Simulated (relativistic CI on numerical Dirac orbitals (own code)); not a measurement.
Calculated levels, Rn⁷⁹⁺

Computed by Dirac-Coulomb-Breit CI, orbitals from a KLI potential per configuration, model QED (radiative potential, 1s self-energy scaled to tabulated hydrogen-like ionisation energies), unscaled Slater integrals (own radial code, finite nucleus).

Configuration list (outside the closed core 1s2): 2s2 2p3, 2s 2p4, 2p5, 2s2 2p2 3s, 2p4 3s, 2s2 2p2 3p, 2p4 3p, 2s2 2p2 3d, 2p4 3d, 2s 2p3 3s, 2s 2p3 3p, 2s 2p3 3d, 2s2 2p2 4s, 2s2 2p2 4p, 2s2 2p2 4d, 2s2 2p2 4f. Levels of other configurations are missing.

The lowest level is 2s2 2p3 2P°_3/2, with 49 % of that term; Hund's rules for 2s2 2p3 give 4S° with J = 3/2, of which the calculation keeps J, while another term leads.

```csv
No.,Configuration,Term,J,E (eV),%,Landé g,Lifetime (s),jj configuration (%)
1,2s2 2p3,2P°,3/2,0.0,49,1.292,,2p3/2 (100)
2,2s2 2p3,4S°,3/2,2835.1,55,1.422,4.94e-12,2p1/2 2p3/2^2 (100)
3,2s2 2p3,2D°,5/2,2857.6,100,1.146,2.80e-11,2p1/2 2p3/2^2 (100)
4,2s2 2p3,2P°,1/2,2926.6,100,0.595,9.18e-12,2p1/2 2p3/2^2 (100)
5,2s 2p4,4P,5/2,3281.0,69,1.421,7.26e-14,2s 2p3/2^2 (100)
6,2s 2p4,2S,1/2,3414.1,66,1.954,2.09e-14,2s 2p3/2^2 (100)
7,2s 2p4,2P,3/2,3415.4,53,1.156,1.10e-14,2s 2p3/2^2 (100)
8,2s2 2p3,2P°,3/2,5771.0,50,1.277,1.52e-12,2p3/2^3 (99)
9,2s 2p4,4P,3/2,6152.9,86,1.579,2.24e-14,2s 2p1/2 2p3/2^3 (100)
10,2s 2p4,2D,5/2,6196.7,69,1.268,2.25e-14,2s 2p1/2 2p3/2^3 (100)
11,2s 2p4,2P,1/2,6284.5,65,1.320,9.16e-15,2s 2p1/2 2p3/2^3 (100)
12,2s 2p4,2D,3/2,6290.1,56,0.983,9.26e-15,2s 2p1/2 2p3/2^3 (100)
13,2p5,2P°,3/2,6782.9,99,1.284,7.49e-15,2p3/2^3 (99)
14,2s 2p4,4P,1/2,9146.3,41,1.886,1.08e-14,2s 2p3/2^4 (100)
15,2p5,2P°,1/2,9656.9,100,0.595,5.56e-15,2p1/2 2p3/2^4 (100)
16,2s2 2p2 3s,4P,1/2,11859.5,45,1.977,1.98e-15,2p1/2^2 3s (100)
17,2s2 2p2 3p,2P°,1/2,11994.7,47,0.637,1.37e-13,2p1/2^2 3p1/2 (100)
18,2s2 2p2 3p,2P°,3/2,12847.9,36,1.314,9.11e-14,2p1/2^2 3p3/2 (100)
19,2s2 2p2 3d,2D,3/2,12953.8,43,0.777,2.05e-15,2p1/2^2 3d3/2 (100)
20,2s2 2p2 3d,2D,5/2,13171.0,37,1.181,3.61e-16,2p1/2^2 3d5/2 (100)
21,2s2 2p2 3s,4P,3/2,14718.8,88,1.640,3.20e-15,2p1/2 2p3/2 3s (100)
22,2s2 2p2 3s,2P,1/2,14731.5,67,1.281,1.44e-15,2p1/2 2p3/2 3s (100)
23,2s2 2p2 3s,2D,5/2,14738.1,66,1.287,2.84e-15,2p1/2 2p3/2 3s (100)
24,2s2 2p2 3s,2D,3/2,14747.1,64,0.932,1.53e-15,2p1/2 2p3/2 3s (100)
25,2s2 2p2 3p,4P°,1/2,14851.5,49,1.721,2.16e-13,2p1/2 2p3/2 3p1/2 (100)
26,2s2 2p2 3p,4D°,3/2,14857.5,54,1.110,1.84e-13,2p1/2 2p3/2 3p1/2 (100)
27,2s2 2p2 3p,2F°,5/2,14869.8,51,1.023,1.46e-13,2p1/2 2p3/2 3p1/2 (100)
28,2s2 2p2 3p,2P°,3/2,14928.8,43,1.285,9.26e-14,2p1/2 2p3/2 3p1/2 (99)
29,2s 2p3 3s,4P°,5/2,15115.3,49,1.564,3.91e-15,2s 2p3/2 3s (100)
30,2s 2p3 3s,2P°,3/2,15152.7,36,1.397,1.67e-15,2s 2p3/2 3s (99)
31,2s 2p3 3s,2P°,1/2,15235.9,43,0.820,1.52e-15,2s 2p3/2 3s (100)
32,2s 2p3 3s,2P°,3/2,15248.7,40,1.360,3.18e-15,2s 2p3/2 3s (100)
33,2s 2p3 3p,2D,5/2,15262.0,27,1.301,9.80e-16,2s 2p3/2 3p1/2 (100)
34,2s 2p3 3p,4P,3/2,15262.5,30,1.628,2.51e-15,2s 2p3/2 3p1/2 (100)
35,2s 2p3 3p,2P,1/2,15370.9,36,1.258,9.22e-16,2s 2p3/2 3p1/2 (100)
36,2s 2p3 3p,2D,3/2,15372.0,36,0.952,1.40e-15,2s 2p3/2 3p1/2 (100)
37,2s2 2p2 3p,4D°,5/2,15694.0,52,1.397,8.63e-14,2p1/2 2p3/2 3p3/2 (100)
38,2s2 2p2 3p,2P°,1/2,15698.8,37,1.545,7.40e-14,2p1/2 2p3/2 3p3/2 (100)
39,2s2 2p2 3p,2D°,3/2,15704.1,53,1.096,7.40e-14,2p1/2 2p3/2 3p3/2 (100)
40,2s2 2p2 3p,2F°,7/2,15709.4,66,1.200,7.58e-14,2p1/2 2p3/2 3p3/2 (100)
41,2s2 2p2 3p,4S°,3/2,15737.1,34,1.410,9.72e-14,2p1/2 2p3/2 3p3/2 (100)
42,2s2 2p2 3p,2D°,5/2,15746.0,67,1.160,7.64e-14,2p1/2 2p3/2 3p3/2 (100)
43,2s2 2p2 3p,2P°,1/2,15775.9,87,0.600,5.35e-14,2p1/2 2p3/2 3p3/2 (100)
44,2s2 2p2 3d,4F,3/2,15817.6,43,0.915,9.83e-16,2p1/2 2p3/2 3d3/2 (100)
45,2s2 2p2 3d,4F,5/2,15817.9,52,0.942,2.78e-15,2p1/2 2p3/2 3d3/2 (100)
46,2s2 2p2 3d,4D,1/2,15826.5,78,0.264,1.76e-15,2p1/2 2p3/2 3d3/2 (100)
47,2s2 2p2 3d,2G,7/2,15834.9,57,0.980,9.87e-15,2p1/2 2p3/2 3d3/2 (100)
48,2s2 2p2 3d,2D,5/2,15852.6,38,1.102,2.68e-16,2p1/2 2p3/2 3d3/2 (99)
49,2s2 2p2 3d,2D,3/2,15858.4,47,1.086,2.63e-16,2p1/2 2p3/2 3d3/2 (100)
50,2s2 2p2 3d,2P,1/2,15870.8,40,1.536,2.50e-16,2p1/2 2p3/2 3d3/2 (100)
51,2s2 2p2 3d,4D,7/2,16013.1,46,1.290,2.13e-14,2p1/2 2p3/2 3d5/2 (97)
52,2s2 2p2 3d,2G,9/2,16033.7,66,1.152,2.11e-12,2p1/2 2p3/2 3d5/2 (100)
53,2s2 2p2 3d,2P,3/2,16035.5,42,1.308,4.84e-16,2p1/2 2p3/2 3d5/2 (98)
54,2s2 2p2 3d,2F,5/2,16038.5,44,1.115,3.84e-16,2p1/2 2p3/2 3d5/2 (100)
55,2s2 2p2 3d,2D,5/2,16055.2,55,1.254,2.51e-16,2p1/2 2p3/2 3d5/2 (97)
56,2s2 2p2 3d,2F,7/2,16064.2,69,1.121,2.27e-16,2p1/2 2p3/2 3d5/2 (97)
57,2s2 2p2 3d,2D,3/2,16074.9,57,0.956,3.35e-16,2p1/2 2p3/2 3d5/2 (98)
58,2s2 2p2 3d,2P,1/2,16080.4,55,1.247,3.20e-16,2p1/2 2p3/2 3d5/2 (99)
59,2s 2p3 3p,4D,7/2,16095.1,48,1.391,1.03e-14,2s 2p3/2 3p3/2 (95)
60,2s 2p3 3p,2P,3/2,16107.1,31,1.461,1.58e-15,2s 2p3/2 3p3/2 (96)
61,2s 2p3 3p,4P,5/2,16129.6,38,1.381,1.74e-15,2s 2p3/2 3p3/2 (98)
62,2s 2p3 3p,2P,1/2,16134.8,41,1.350,1.10e-15,2s 2p3/2 3p3/2 (100)
63,2s 2p3 3p,2D,5/2,16212.7,34,1.250,2.06e-15,2s 2p3/2 3p3/2 (99)
64,2s 2p3 3d,4D°,5/2,16213.8,30,1.213,3.16e-15,2s 2p3/2 3d3/2 (100)
65,2s 2p3 3d,4D°,3/2,16221.1,30,1.308,1.54e-15,2s 2p3/2 3d3/2 (100)
66,2s 2p3 3d,2F°,7/2,16223.9,27,1.185,9.82e-15,2s 2p3/2 3d3/2 (99)
67,2s 2p3 3d,4P°,1/2,16228.2,47,2.145,3.34e-15,2s 2p3/2 3d3/2 (100)
68,2s 2p3 3p,2P,3/2,16235.7,38,1.216,2.34e-15,2s 2p3/2 3p3/2 (99)
69,2s 2p3 3p,4P,1/2,16241.8,37,1.723,9.98e-15,2s 2p3/2 3p3/2 (99)
70,2s 2p3 3d,2D°,3/2,16325.5,39,0.892,2.34e-15,2s 2p3/2 3d3/2 (98)
```

Energies count from the lowest computed level; ° marks odd parity; lifetimes are radiative, by E1, M1, E2, M2 decay to levels of this space only. Filled j subshells are mostly left out of the jj labels.

The mean weight of the leading LS term, summed over parents, in these 70 levels is 52 %, and that of the leading jj configuration (from the same eigenvectors) 99 %, so jj coupling describes them better and the LS labels are nominal.

At this charge energies of transitions that change n are usually good to better than 1 %, and those within a shell (Δn = 0) to a few per cent.

LS names give the leading component of a level, which can be under half, so a name can repeat, a term be missing and a line seem to break the LS rules.

The run behind this took 1.1 s (wall time) on one thread (processor not recorded).
